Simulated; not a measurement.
Computed with an electronic-structure code on PBE0-D4/def2-TZVP structures; ΔE is electronic, products minus reactants. CCSD(T)/CBS adds triple-zeta CCSD(T) − MP2 to the extrapolated MP2 energy (def2 sets, frozen cores). Functionals use def2-TZVPP. B3LYP here is the variant with VWN-RPA as its local correlation; programs differ in this. Each species was taken in one conformer, which may not be the lowest. Close contacts that the SMILES don't draw, and that count in the energies: Al···F 2.14 Å in `FC[BH][AlH2]`.

`CO[SiH2]S[SiH3]` + `FC[BH][AlH2]` → `CO[SiH2][BH][AlH2]` + `FCS[SiH3]`  (redistribution)

`CO[SiH2]S[SiH3]`:

```xyz
13

C    -1.339    0.489    1.529
O    -1.866   -0.225    0.433
Si   -1.023   -0.564   -0.924
S     0.741   -1.707   -0.533
Si    2.152   -0.107   -0.644
H    -0.500   -0.048    1.982
H    -0.999    1.487    1.230
H    -2.130    0.598    2.273
H    -0.590    0.691   -1.600
H    -1.929   -1.369   -1.767
H     3.451   -0.667   -0.200
H     1.759    1.012    0.251
H     2.274    0.411   -2.029
```

`FC[BH][AlH2]`:

```xyz
9

F     0.894   -0.735   -0.703
C    -0.435   -0.209   -1.070
B    -0.942    0.550    0.185
Al    0.830    0.088    1.268
H    -0.254    0.403   -1.958
H    -1.011   -1.092   -1.359
H    -2.008    1.084    0.171
H     2.048    1.113    1.268
H     0.877   -1.202    2.199
```

`CO[SiH2][BH][AlH2]`:

```xyz
13

C    -0.562    2.428   -0.670
O    -0.064    1.356   -1.431
Si   -0.203   -0.213   -0.941
B     0.565   -0.705    0.837
Al    0.848   -2.698    1.466
H    -0.270    3.360   -1.157
H    -1.657    2.399   -0.606
H    -0.155    2.427    0.349
H    -1.651   -0.593   -0.811
H     0.385   -1.009   -2.051
H     0.832    0.178    1.609
H     2.252   -3.415    1.234
H    -0.321   -3.517    2.170
```

`FCS[SiH3]`:

Z-matrix (Å, degrees):
```
C
S 1 1.802
F 1 1.373 2 112.7
H 1 1.092 2 106.5 3 118.9
H 1 1.092 2 110.6 3 -121.1
Si 2 2.139 1 99.5 3 71.8
H 6 1.483 2 112.5 1 -73.7
H 6 1.487 2 108.8 1 47.4
H 6 1.483 2 105.6 1 166.5
```

Is it downhill or uphill in electronic energy at CCSD(T)/CBS, and by how much? (An estimate is asked.)

The program gave: Uphill: ΔE = +37.0 kcal/mol.

What do these levels give: PBE-D4, r2SCAN-D4, B3LYP-D4, ωB97X-V, HF/def2-TZVPP, MP2/def2-TZVPP, CCSD/def2-TZVPP, CCSD(T)/def2-TZVPP, HF/def2-QZVPP, MP2/def2-QZVPP, HF/CBS(def2), CCSD/CBS(def2)? (An estimate is asked.)

Computed: PBE-D4 34.2, r2SCAN-D4 37.4, B3LYP-D4 35.7, ωB97X-V 36.3, HF/def2-TZVPP 34.1, MP2/def2-TZVPP 38.7, CCSD/def2-TZVPP 35.6, CCSD(T)/def2-TZVPP 36.1, HF/def2-QZVPP 34.2, MP2/def2-QZVPP 39.3, HF/CBS(def2) 34.2, CCSD/CBS(def2) 36.5 kcal/mol.

Largest T1 diagnostic among the species: 0.013.

In def2-TZVPP, CCSD(T) changes the Hartree–Fock value by +2.0 kcal/mol (the triples alone add +0.5 kcal/mol) and MP2 changes it by +4.6 kcal/mol. The D4 term adds +1.7 kcal/mol with B3LYP and +1.0 kcal/mol with PBE0; it sums over pairs of atoms, weighted by their polarisabilities, and B3LYP, whose exchange is more repulsive, gets the larger term. From PBE to PBE0 (25 % exact exchange), in def2-TZVPP and without D4, ΔE moves by +1.2 kcal/mol.

Wall-clock times of runs on species here (9 to 13 atoms): PBE-D4/def2-TZVPP single point (4 runs), 2.4 to 3.6 s each; B3LYP-D4/def2-TZVPP single point (4 runs), 3.8 to 7.5 s each; r2SCAN-D4/def2-TZVPP single point (4 runs), 4.1 to 7 s each; MP2/def2-QZVPP single point (4 runs), 16 to 33 s each; PBE0-D4/def2-TZVP relaxation (4 runs), 24 to 68 s each; PBE0-D4/def2-TZVP vibrational analysis (3 runs), 97 s to 3.7 min each. They ran on 2 to 4 threads of AMD EPYC 7B13 or Arm Neoverse V1 (where recorded). Some hosts were shared, and the program was a development build.
